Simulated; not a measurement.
Consider the formal exchange of groups at a C–C bond: `CC(I)CI` + isobutene → `C=C(C)CC` + `ICCI`.

Calculated with an electronic-structure code (gas phase, PBE0-D4/def2-TZVP geometries, no zero-point term in ΔE). CCSD(T)/CBS is the MP2 limit (def2-TZVPP, def2-QZVPP) plus CCSD(T) − MP2 in def2-TZVPP, frozen cores. This one scheme is used for every species. Functionals use def2-TZVPP. HSE06 is defined as in plane-wave codes. def2 core potentials past Kr. For I outer-core shells are correlated without core-valence functions, which leaves a few kJ/mol of doubt a bond. Each species was taken in one conformer, which may not be the lowest.

(1) Is it downhill or uphill in electronic energy at CCSD(T)/CBS, and by how much? (An estimate is asked.)

(2) What do these levels give: PBE-D4, BLYP-D4, B97M-V, PBE0-D4, r2SCANh-D4, HSE06-D4, PBE-QIDH, r2SCAN0, LC-ωPBE, RPA@PBE/def2-TZVPP, CCSD/def2-SVP, CCSD(T)/def2-TZVPP? (Best estimate.)

(3) What do rigid-rotor, harmonic-oscillator terms from PBE0-D4/def2-TZVP frequencies (298.15 K, 1 bar) make of the CCSD(T)/CBS value? (Estimate.)

Largest T1 diagnostic among the species: 0.010.

Results:

(1) The program gave: Uphill: ΔE = +0.13 eV.

(2) The calculation gave: PBE-D4 0.12, BLYP-D4 0.12, B97M-V 0.12, PBE0-D4 0.11, r2SCANh-D4 0.12, HSE06-D4 0.11, PBE-QIDH 0.12, r2SCAN0 0.11, LC-ωPBE 0.07, RPA@PBE/def2-TZVPP 0.11, CCSD/def2-SVP 0.10, CCSD(T)/def2-TZVPP 0.12 eV.

(3) The program gave: ΔZPE = +0.02 eV, ΔH = +0.15 eV, ΔS = 7 J/(mol·K), ΔG = +0.13 eV.

Leaving LDA and LC-ωPBE aside and taking each functional with its dispersion term where it has one, the values, not all of them listed here, spread over 0.03 eV, from CAM-B3LYP-D4 to r2SCAN-D4. LDA lies +0.06 eV from PBE without D4. The D4 term adds +0.05 eV with B3LYP and +0.02 eV with PBE0; it sums over pairs of atoms, weighted by their polarisabilities, and B3LYP, whose exchange is more repulsive, gets the larger term. In def2-TZVPP, CCSD(T) changes the Hartree–Fock value by +0.10 eV (the triples alone add +0.02 eV) and MP2 changes it by +0.13 eV.

B3LYP here is the variant with VWN-RPA as its local correlation; programs differ in this.

Wall-clock times of runs on species here (8 to 15 atoms): BLYP-D4/def2-TZVPP single point (4 runs), 1.1 to 3.5 s each on 2 to 4 threads, plus one NVIDIA H100 GPU for one of the runs; PBE0-D4/def2-TZVP vibrational analysis (4 runs), 33 s to 3.6 min each on 2 to 4 threads, plus one NVIDIA H100 GPU for one of the runs. They ran on various AMD EPYC, Arm Neoverse and Intel Xeon processors. The hosts and some GPUs were shared, and the program was a development build.
